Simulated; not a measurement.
Reaction (isomerisation): `C[SiH](Cl)[SeH]` → `C[Se][SiH2]Cl`

Isolated molecules relaxed with PBE0-D4/def2-TZVP; ΔE leaves out vibrations. CBS: MP2 limit from def2 TZ/QZ plus the TZ coupled-cluster correction, frozen cores. DFT in def2-TZVPP. For Se outer-core shells are correlated without core-valence functions, which leaves a few kJ/mol of doubt a bond. Scalar relativity is left out up to krypton. One conformer a species, not always the lowest.

```json
{"level": "revPBE-D4", "ΔE (kJ/mol)": "52.1"}
{"level": "r2SCANh-D4", "ΔE (kJ/mol)": "59.0"}
{"level": "ωB97X-V", "ΔE (kJ/mol)": "55.7"}
{"level": "BLYP", "ΔE (kJ/mol)": "50.8"}
{"level": "PBE0", "ΔE (kJ/mol)": "56.5"}
{"level": "CCSD(T)/def2-SVP", "ΔE (kJ/mol)": "57.0"}
{"level": "HF/def2-TZVPP", "ΔE (kJ/mol)": "53.4"}
{"level": "MP2/def2-TZVPP", "ΔE (kJ/mol)": "54.8"}
```

**Question.** What does CCSD(T)/CBS give? (Estimate.)

**Answer.** The program gave: +55.8 kJ/mol. The listed levels differ from it by -3.7, 3.2, -0.1, -5.0, 0.7, 1.2, -2.4, -1.0 kJ/mol.

Largest T1 diagnostic among the species: 0.009.

Leaving LDA and LC-ωPBE aside and taking each functional with its dispersion term where it has one, the values, not all of them listed here, spread over 9.5 kJ/mol, from BLYP-D4 to B97M-V. LDA lies +7.2 kJ/mol from PBE without D4. From BLYP to BHLYP (50 % exact exchange), in def2-TZVPP and without D4, ΔE moves by +4.8 kJ/mol.

CCSD(T)/CBS has its own doubt, a few kJ/mol and more with outer-core shells, so smaller differences from it don't rank the levels.

Wall times of runs on species here (9 atoms): BLYP-D4/def2-TZVPP single point (2 runs), 1.1 to 1.4 s each; PBE0-D4/def2-TZVPP single point (2 runs), 2.1 to 2.2 s each; B97M-V/def2-TZVPP single point (2 runs), 3.4 to 4.9 s each; PBE0-D4/def2-TZVP vibrational analysis (2 runs), 85 to 97 s each. They ran on 4 threads of Intel Xeon Platinum 8581C (where recorded). Some hosts were shared with other jobs. The program was a development build.
